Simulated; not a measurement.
The numbers below are computed, except where a source is named.
Q: Coherent X-ray form factor from a spherical all-electron density. Level of theory: scalar-relativistic Kohn-Sham, PBE, spin-polarised, spherical densities, point nucleus (a radial shooting solver on a logarithmic mesh with Libxc functionals).

| sin(theta)/lambda (1/angstrom) | f0 (electrons) |
|---|---|
| 0.05 | 84.077 |
| 0.1 | 81.525 |
| 0.15 | 77.885 |
| 0.2 | 73.765 |
| 0.25 | 69.634 |
| 0.3 | 65.742 |
| 0.4 | 58.882 |
| 0.5 | 53.020 |
| 0.6 | 47.901 |
| 0.8 | 39.603 |
| 1 | 33.349 |
| 1.25 | 27.258 |
| 1.5 | 22.499 |
| 2 | 16.530 |

The species is in the configuration that NIST lists as its ground one. Which atom or ion scatters so?

A: The radium ion Ra3+, [Hg] 6p5. Extrapolating in s^2 from the first two rows gives f0(0) = 84.9, near the electron count 85; among species with that count, the fall with angle is slower the higher Z, and the table is that of Z = 88; from so few rows the species is fixed only to a neighbour or two.

Run time: the calculation behind this needed 0.43 s of wall time on one thread of Arm Neoverse N1. The host was shared with other jobs.
